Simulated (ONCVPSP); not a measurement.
**How hard is this Pr ONCV potential?**

Pr (Z = 59), optimised norm-conserving Vanderbilt (ONCV), made with ONCVPSP 4.0.1 (PW91, scalar-relativistic). Core [Xe] 4f2, reference 5d1 6s1 6p1. Waves: 6s: rc 3.50 bohr, ncon 4, nbas 8, qcut 1.8 1/bohr, 2 projectors, debl 4 Ha; 6p: rc 4.00 bohr, ncon 3, nbas 8, qcut 2.1 1/bohr, 1 projector; 5d: rc 2.50 bohr, ncon 3, nbas 5, qcut 3.2 1/bohr, local. Local part: the d channel. Core correction: polynomial model core, fcfact 0.65.

Q: For each optimised wave give the share of its norm inside rc, the residual kinetic energy above qcut (Ha) and the cutoffs (Ha) for errors of 10, 1, 0.1 and 0.01 mHa per electron.

A:

```tsv
wave	norm inside rc	residual KE	10 mHa	1 mHa	0.1 mHa	0.01 mHa
6s	0.340	7.8e-04	0.8	1.6	5.5	12.7
s projector 2	0.165	8.9e-01	18.7	22.5	32.7	49.9
6p	0.206	7.6e-06	0.3	1.1	1.6	2.4
5d	0.476	4.3e-03	4.5	8.2	13.3	22.2
```

The occupied waves need 8.2 Ha and 13 Ha for 1 and 0.1 mHa. The cutoffs count occupied waves only; projector 2 of the s channel, the hardest unoccupied one, needs 22 Ha at the loose tolerance. Note: no bound ghost flagged; GHOST(+) flagged for p at 0.13 eV, s at 143.4 eV. 2 of 4 tests not solved or not reliable.

The ONCVPSP run behind this took 6.2 s of wall time on one thread (processor not recorded).
